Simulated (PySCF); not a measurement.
Species: C₄H₁₁NSi.
Structure used (GFN2-xTB), in Å, numbered top down from 1:
```
atom  x, y, z in Å
N1    -2.6087    0.3793   -0.0875
Si2   -1.1654    0.9736   -0.8182
C3     0.0702   -0.4620   -0.7688
C4     0.4341   -0.9447    0.6477
C5     1.7705   -0.2016    0.5349
C6     1.5330   -0.0286   -0.9698
H7    -2.9333   -0.5439   -0.3262
H8    -3.3939    1.0029    0.0007
H9    -0.7532    2.0971    0.0254
H10   -1.2780    1.4321   -2.2153
H11   -0.2397   -1.2667   -1.4394
H12    0.5583   -2.0257    0.7099
H13   -0.2263   -0.6229    1.4506
H14    1.7685    0.7465    1.0696
H15    2.6585   -0.7645    0.8193
H16    1.6893    0.9735   -1.3666
H17    2.1090   -0.7325   -1.5704
```

The closed-shell SCF was solved with PySCF and density fitting under several settings on one GFN2-xTB geometry (grid level 2 and gas phase unless stated).

```
         settings  basis functions  SCF cycles     E (Eh)  HOMO (eV)  LUMO (eV)  dipole (D)
    PBE0/pcSseg-1              164          13  -502.8659      -7.20       0.89        1.10
wB97X-D/def2-SVPD              212          13  -502.9852      -9.20       2.08        1.00
```

**Question.** Estimate the row for these settings: HSE06/def2-SVPD, fitting basis def2-qzvpp-jkfit.

**Answer.** 
```csv
settings,basis functions,SCF cycles,E (Eh),HOMO (eV),LUMO (eV),dipole (D)
"HSE06/def2-SVPD, fitting basis def2-qzvpp-jkfit",212,9,-502.7090,-6.88,0.08,1.00
```

**Question.** Over all rows, what range does the HOMO–LUMO gap span?

**Answer.** From 6.96 eV (HSE06/def2-SVPD, fitting basis def2-qzvpp-jkfit) to 11.28 eV (wB97X-D/def2-SVPD). The functional of the narrowest has 25 % exact exchange at short range alone, that of the widest range-separated exact exchange.

**Question.** And the dipole moment?

**Answer.** From 1.00 D to 1.10 D; the largest is 1.10 times the smallest, and the median is 1.00 D.

wB97X-D ran without the empirical dispersion term, which would shift the total energy alone. Cycle counts include a coarse-grid stage where the run had one.

One conformer stands for the species.

Time and hardware: 3 timed runs behind this (inputs of 17 atoms) took 16 s to 1.9 min of wall time each, on one thread (processor not recorded). For example: PBE0/pcSseg-1 NMR shielding, 16 s; TDDFT wB97X-D/def2-SVPD, 34 s. This isn't a like-for-like benchmark.
